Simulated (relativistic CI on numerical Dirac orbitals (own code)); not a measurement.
## One change at a time: No18+

Base calculation: Dirac-Coulomb-Breit CI, separate exchange-only KLI orbitals for each configuration, model QED, unscaled Slater integrals.

Configurations in the expansion (outside the closed core [Xe] 4f14 5d10): 5f4.6s2, 5f3.6s2.6p, 5f6, 5f5.6s, 5f4.6s.6p, 5f3.6s.6p2, 5f5.6p, 5f3.6s2.5g, 5f2.6s2.6p.6d, 5f3.6s2.6d, 5f2.6s2.6p.7s, 5f3.6s2.7s, 5f3.6s2.8s, 5f2.6s2.6f.7s, 5f2.6s2.6p2, 5f.6s2.6p3, 5f2.6s.6p3, 5f.6s2.5g.6p2, 5f.6s2.6p2.6d, 5f.6s2.6p2.7s, 5f2.6s2.7s2, 5f.6s2.6p.7s2, 5f2.6s.6p.7s2, 5f.6s2.5g.7s2, 5f.6s2.6d.7s2. Double excitations out of closed p, d and f shells are left out; levels of such configurations are missing from the list, as are those of other unlisted configurations, and high levels can miss mixing partners.

Variants: (1) QED terms removed; (2) only the first configuration. Shifts of the energy above 5f4.6s2 5I_4, in cm⁻¹, for the lowest level and the first level of each name with at least 55 % of one term (blank where a level changes its place among those of its configuration and J or its character, or is not in the variant):

| Level | Base | Δ(1) | Δ(2) |
| --- | --- | --- | --- |
| 5f4.6s2 5I_4 | 0.0 | 0.0 | 0.0 |
| 5f4.6s2 5I_5 | 18131.8 | -80.2 | -779.2 |
| 5f4.6s2 5I_6 | 29727.0 | -107.8 | -668.6 |
| 5f4.6s2 5F_1 | 31322.3 | -98.6 | +1674.9 |
| 5f4.6s2 3K_6 | 49696.0 | -155.7 | +14.3 |
| 5f4.6s2 5D_1 | 66288.9 | -168.4 |  |
| 5f4.6s2 3L_8 | 71446.7 | -200.6 | +345.3 |
| 5f4.6s2 3M_9 | 72112.1 | -176.4 | -209.9 |
| 5f4.6s2 3M_10 | 86733.6 | -181.9 | -1141.8 |

At this charge transitions that keep the count of f electrons are usually good to a few per cent. Terms inside the open d or f shell come out 10 to 20 % too wide with unscaled integrals. Levels that differ in their count of f electrons can be misplaced by several ten thousand cm⁻¹, since the correlation energy of f electrons is missing or only estimated; rates across such gaps can be off by orders of magnitude.

Ionisation energy from one configuration of each of the two ions, the ground ones as tabulated or assumed: base 372.6 eV. The NIST ASD value (theoretical) is 394 ± 20 eV. The gap of more than 2 % comes from missing correlation, or from a tabulated value that is itself an estimate.

LS names give the leading component of a level, which can be under half, so a name can repeat, a term be missing and a line seem to break the LS rules.

Run times: 3 timed runs behind this needed 0.11 to 7.4 s of wall time each, on one thread of Intel Xeon 6975P-C (Granite Rapids). The hosts were shared with other jobs, which can slow a run.
